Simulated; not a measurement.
A set of 12 reactions (ligand exchange), with CCSD(T)/CBS values in kJ/mol:

```tsv
reaction	ΔE
`[CH3][Ga]([CH3])[O][SiH3]` + `CS[SiH2]O` → `CS[SiH2]O[SiH3]` + `[CH3][Ga]([CH3])[OH]`	0.6
`BC(Cl)BO` + `OCF` → `OBOCF` + `BCCl`	-96.5
`[CH3][SnH2][CH]=O` + HCl → `[CH3][SnH2][Cl]` + `C=O`	-124.0
`[CH3][AlH][SiH2]F` + `O[SiH3]` → `F[SiH2]O[SiH3]` + `[CH3][AlH2]`	-138.4
`NC#C[SiH3]` + `OC(F)[SiH3]` → `FC([SiH3])O[SiH3]` + `C#CN`	-37.5
`[CH3][Sc]([CH3])[F]` + H–F → `[CH3][Sc]([F])[F]` + CH₄	-248.1
`[CH3][GeH]([Cl])[Cl]` + H₂Se → `[Cl][GeH]([Cl])[SeH]` + CH₄	-59.4
`F[Si](F)(F)[GeH3]` + `NB(O)Cl` → `NB(Cl)[O][GeH3]` + `F[SiH](F)F`	-13.0
`BC(Cl)BO` + `NCS` → `OBNCS` + `BCCl`	-88.1
`CN(C)[SiH]` + CH₃SH → `CS[SiH]` + `CNC`	1.6
`NC([TeH])[SiH2]F` + `O[SiH2]S` → `O[SiH2]S[SiH2]F` + `NC[TeH]`	-54.7
`[CH3][Ge]([NH2])([OH])[F]` + H–F → `[CH3][Ge]([NH2])([F])[F]` + H₂O	-31.4
```

Isolated molecules relaxed with PBE0-D4/def2-TZVP; ΔE leaves out vibrations. CCSD(T)/CBS adds triple-zeta CCSD(T) − MP2 to the extrapolated MP2 energy (def2 sets, frozen cores). This one scheme is used for every species. Functionals use def2-TZVPP. B3LYP here is the variant with VWN-RPA as its local correlation; programs differ in this. Elements past krypton have def2 core potentials. For Ga, Ge, Sc, Se, Sn, Te outer-core shells are correlated without core-valence functions, which leaves a few kJ/mol of doubt a bond. Scalar relativity is left out up to krypton. Each species was taken in one conformer, which may not be the lowest.

Give the mean, mean absolute and largest difference (level minus CCSD(T)/CBS, kJ/mol) for: PBE-D4, r2SCAN-D4, B3LYP-D4, ωB97X-V, B2PLYP, PBE0, B3LYP, HF/def2-TZVPP, MP2/def2-TZVPP, SCS-MP2/def2-TZVPP, CCSD/def2-TZVPP, CCSD(T)/def2-TZVPP, HF/CBS(def2), MP2/CBS(def2). (Best estimate.)

The program gave:
| level | mean | mean absolute | largest |
| --- | --- | --- | --- |
| PBE-D4 | 5.3 | 10.8 | 28.7 |
| r2SCAN-D4 | -0.6 | 6.0 | -18.5 |
| B3LYP-D4 | -2.5 | 4.4 | -17.0 |
| ωB97X-V | -2.0 | 3.5 | -16.7 |
| B2PLYP | -3.6 | 4.4 | -19.9 |
| PBE0 | 2.2 | 7.2 | 19.6 |
| B3LYP | -3.0 | 5.9 | -21.0 |
| HF/def2-TZVPP | -13.4 | 14.5 | -28.1 |
| MP2/def2-TZVPP | -2.1 | 3.8 | -10.4 |
| SCS-MP2/def2-TZVPP | -4.0 | 5.5 | -15.4 |
| CCSD/def2-TZVPP | -1.6 | 3.8 | -7.7 |
| CCSD(T)/def2-TZVPP | -0.2 | 2.9 | -7.5 |
| HF/CBS(def2) | -14.2 | 15.3 | -28.8 |
| MP2/CBS(def2) | -1.9 | 2.7 | -8.7 |

The largest T1 diagnostic in the set is 0.016, for `CS[SiH]` (customary mark 0.02).

CCSD(T)/CBS is a level of theory with its own doubt, and the functionals carry their triple-zeta basis error, so these figures describe this set and don't rank the functionals.

Wall-clock times of runs on species here (2 to 14 atoms): PBE-D4/def2-TZVPP single point (44 runs), 0.2 to 5.5 s each on 2 to 4 threads, plus one NVIDIA H100 GPU for one of the runs; B3LYP-D4/def2-TZVPP single point (44 runs), 0.25 to 12 s each on 2 to 4 threads, plus one NVIDIA H100 GPU for one of the runs; PBE0-D4/def2-TZVP relaxation (44 runs), 0.65 s to 3.6 min each on 2 to 4 threads, plus one NVIDIA H100 GPU for 2 of the runs; PBE0-D4/def2-TZVP vibrational analysis (37 runs), 0.8 s to 3 min each on 2 to 4 threads, plus one NVIDIA H100 GPU for one of the runs. They ran on various AMD EPYC, Arm Neoverse and Intel Xeon processors (where recorded). Some hosts and some GPUs were shared with other jobs. The program was a development build.
